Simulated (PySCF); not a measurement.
Intended: Cl₃In, singlet, geometry from GFN2-xTB (such geometries of metal compounds can be far from the true shape) (core potentials on In), PySCF with HF/def2-SV(P).

Here is a job for PySCF.
```python
from pyscf import gto, scf

mol = gto.Mole()
mol.atom = '''
In
Cl 1 2.296288
Cl 4 2.296288 2 120.000000
Cl 1 2.296288 2 120.000000 3 180.000000
'''
mol.basis = 'def2-sv(p)'
mol.ecp = {'In': 'def2-sv(p)'}
mol.verbose = 4
mol.build()

mf = scf.RHF(mol)
mf.kernel()
mf.analyze()
```

What the program printed (banner, timings and long lists left out):

```
Traceback (most recent call last):
  File "input.py", line 13, in <module>
  File "site-packages/pyscf/gto/mole.py", line 2558, in build
  File "site-packages/pyscf/gto/mole.py", line 392, in format_atom
  File "site-packages/pyscf/gto/mole.py", line 4050, in from_zmatrix
IndexError: list index out of range
```

Diagnose this run.

Row 3 of the Z-matrix refers to an atom that comes later. The program stops before any SCF cycle: `IndexError: list index out of range`. Mend: refer to earlier atoms only.
```diff
 Cl 1 2.296288
-Cl 4 2.296288 2 120.000000
+Cl 1 2.296288 2 120.000000
 Cl 1 2.296288 2 120.000000 3 180.000000
```
The mended run converges to -1567.43696 Eh.
